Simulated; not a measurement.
Consider the formal exchange of groups at a B–Sb bond: `O[BH][SbH2]` + `FCCl` → `OBC(F)Cl` + `[SbH3]`.

Program: an electronic-structure code. Geometries: PBE0-D4/def2-TZVP. ΔE: electronic, gas phase. CCSD(T)/CBS is the MP2 limit (def2-TZVPP, def2-QZVPP) plus CCSD(T) − MP2 in def2-TZVPP, frozen cores. This one scheme is used for every species. DFT in def2-TZVPP. B3LYP here is the variant with VWN-RPA as its local correlation; programs differ in this. HSE06 is defined as in plane-wave codes. def2 core potentials past Kr. For Sb outer-core shells are correlated without core-valence functions, which leaves a few kJ/mol of doubt a bond. One conformer a species, not always the lowest.

| level | ΔE (kcal/mol) | difference from CCSD(T)/CBS |
| --- | --- | --- |
| LDA (SPW92) | -3.8 | -2.9 |
| B3LYP-D4 | -2.7 | -1.8 |
| HSE06-D4 | -1.4 | -0.5 |
| BHLYP-D4 | -2.6 | -1.7 |
| CAM-B3LYP | -3.5 | -2.6 |
| CCSD(T)/def2-SVP | -4.9 | -4.0 |
| SCS-MP2/def2-TZVPP | -1.2 | -0.3 |
| CCSD/def2-TZVPP | -2.0 | -1.1 |
| CCSD(T)/def2-TZVPP | -2.0 | -1.1 |
| MP2/CBS(def2) | 0.4 | 1.3 |
| CCSD(T)/CBS | -0.9 | 0 |

Largest T1 diagnostic among the species: 0.015.

Leaving LDA and LC-ωPBE aside and taking each functional with its dispersion term where it has one, the values, not all of them listed here, spread over 3.5 kcal/mol, from B97M-V to PBE-QIDH. LDA lies −2.4 kcal/mol from PBE without D4. At CCSD(T), def2-SVP lies −4.0 kcal/mol from the extrapolated value and def2-TZVPP −1.1 kcal/mol.

CCSD(T)/CBS has its own doubt, a few kJ/mol and more with outer-core shells, so smaller differences from it don't rank the levels.

Wall-clock times of runs on species here (4 to 8 atoms): BHLYP-D4/def2-TZVPP single point (4 runs), 0.4 to 3.5 s each on 2 to 4 threads; B3LYP-D4/def2-TZVPP single point (4 runs), 0.5 to 5.5 s each on 2 to 4 threads; MP2/def2-QZVPP single point (2 runs), 13 to 22 s each on 2 threads; PBE0-D4/def2-TZVP vibrational analysis (4 runs), 3.5 s to 2.3 min each on 2 to 4 threads. They ran on Arm Neoverse V1 or Arm Neoverse V2 (where recorded). Some hosts were shared, so the times are rough. The program was a development build.
